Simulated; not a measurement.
Consider the cleavage of the B–Ga bond: `[BH2][GaH2]` + `C=CCN[SiH3]` → `BN([SiH3])CC=C` + `[GaH3]`.

Isolated molecules relaxed with PBE0-D4/def2-TZVP; ΔE leaves out vibrations. CCSD(T)/CBS adds triple-zeta CCSD(T) − MP2 to the extrapolated MP2 energy (def2 sets, frozen cores). DFT in def2-TZVPP. HSE06 is defined as in plane-wave codes. For Ga outer-core shells are correlated without core-valence functions, which leaves a few kJ/mol of doubt a bond. Scalar relativity is left out up to krypton. Each species was taken in one conformer, which may not be the lowest.

`[BH2][GaH2]`:

```xyz
6

B     0.159    1.011    0.403
Ga   -0.138   -0.888   -0.352
H    -0.681    1.581    1.040
H     1.180    1.614    0.230
H     0.238   -2.185    0.459
H    -0.757   -1.134   -1.780
```

`C=CCN[SiH3]`:

```xyz
14

C    -1.334    0.384   -2.189
C    -0.943    0.453   -0.925
C     0.486    0.425   -0.482
N     0.783   -0.672    0.420
Si    0.792   -0.527    2.130
H    -0.611    0.319   -2.998
H    -2.381    0.395   -2.466
H    -1.684    0.507   -0.129
H     0.727    1.361    0.038
H     1.139    0.386   -1.362
H     0.582   -1.575    0.019
H     1.703    0.587    2.506
H    -0.533   -0.224    2.755
H     1.274   -1.819    2.683
```

`BN([SiH3])CC=C`:

Cartesian coordinates in Å:
```
B -1.162 -0.652 1.894
N -0.612 0.006 0.792
Si 0.199 1.556 0.956
C -0.646 -0.583 -0.550
C 0.725 -0.874 -1.072
C 1.224 -0.356 -2.185
H -1.101 -0.137 2.973
H -1.683 -1.722 1.740
H -0.167 2.395 -0.216
H 1.677 1.408 0.981
H -0.260 2.189 2.213
H -1.230 -1.506 -0.492
H -1.161 0.093 -1.242
H 1.328 -1.548 -0.467
H 2.223 -0.598 -2.527
H 0.645 0.329 -2.797
```

`[GaH3]`:

Cartesian coordinates in Å:
```
Ga 0.001 0.000 0.000
H 0.561 -0.273 1.439
H -0.530 1.427 -0.377
H -0.031 -1.154 -1.062
```

CCSD(T)/CBS gives -156.7 kJ/mol.

**Question.** Another level gave -157.4 kJ/mol. Which?
A. MP2/def2-TZVPP
B. CAM-B3LYP-D4/def2-TZVPP
C. HSE06/def2-TZVPP
D. CCSD/def2-TZVPP

**Answer.** D. CCSD/def2-TZVPP -157.4, CAM-B3LYP-D4 -163.2, HSE06 -150.6, MP2/def2-TZVPP -168.8 kJ/mol.

Largest T1 diagnostic among the species: 0.014.

The D4 term adds −9.0 kJ/mol with B3LYP and −5.1 kJ/mol with PBE0; it sums over pairs of atoms, weighted by their polarisabilities, and B3LYP, whose exchange is more repulsive, gets the larger term. From BLYP to BHLYP (50 % exact exchange), in def2-TZVPP and without D4, ΔE moves by −6.5 kJ/mol. In def2-TZVPP, CCSD(T) changes the Hartree–Fock value by −11.5 kJ/mol (the triples alone add −4.0 kJ/mol) and MP2 changes it by −18.9 kJ/mol.

B3LYP here is the variant with VWN-RPA as its local correlation; programs differ in this.

CCSD(T)/CBS has its own doubt, a few kJ/mol and more with outer-core shells, so smaller differences from it don't rank the levels.

Wall-clock times of runs on species here (4 to 16 atoms): PBE0-D4/def2-TZVPP single point (4 runs), 0.75 to 4.2 s each; CAM-B3LYP-D4/def2-TZVPP single point (4 runs), 0.8 to 4.8 s each; B3LYP-D4/def2-TZVPP single point (4 runs), 1.1 to 7.5 s each; PBE0-D4/def2-TZVP relaxation (4 runs), 2.3 to 67 s each; PBE0-D4/def2-TZVP vibrational analysis (4 runs), 14 s to 4.2 min each; CCSD(T)/def2-TZVPP single point (4 runs), 2.8 s to 6.2 min each. They ran on 2 to 4 threads of AMD EPYC 9R45 or Arm Neoverse V1 (where recorded). Some hosts were shared with other jobs. The program was a development build.
